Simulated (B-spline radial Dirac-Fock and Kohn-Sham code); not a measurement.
Scattering functions of Pu⁹³⁺

System: the Pu⁹³⁺ ion, configuration 1s1.

These are calculated numbers from an atomic code on a B-spline grid; the model is relativistic Hartree-Fock (Dirac-Fock) wave functions, averaged over the configuration. f₀ is the Fourier transform of the spherical electron density, S the Waller-Hartree incoherent function, and s = sin θ/λ. The electron scattering factor follows from the Mott-Bethe formula f_e = 0.023934 Å⁻¹·(Z − f₀)/s².

```csv
s (Å⁻¹),f₀,S,f_e (Å)
0,1.000,0.000,–
0.04,1.000,0.000,1391.164
0.05,1.000,0.000,890.345
0.06,1.000,0.000,618.295
0.08,1.000,0.000,347.791
0.1,1.000,0.000,222.586
0.13,1.000,0.000,131.708
0.16,1.000,0.000,86.948
0.21,1.000,0.000,50.473
0.27,1.000,0.000,30.533
0.34,1.000,0.000,19.255
0.44,1.000,0.001,11.497
0.56,0.999,0.001,7.098
0.71,0.999,0.002,4.416
0.91,0.999,0.003,2.688
1.17,0.998,0.005,1.626
1.49,0.996,0.008,1.003
1.9,0.994,0.013,0.617
2.43,0.990,0.021,0.377
3.11,0.983,0.034,0.230
3.97,0.973,0.054,0.141
5.07,0.956,0.086,0.087
6.47,0.930,0.135,0.053
```

f₀ starts at the number of electrons, 1. The sum of ⟨r²⟩ over the electrons is 0.0002410 bohr². For an ion f_e diverges as s goes to zero, because of the net charge.
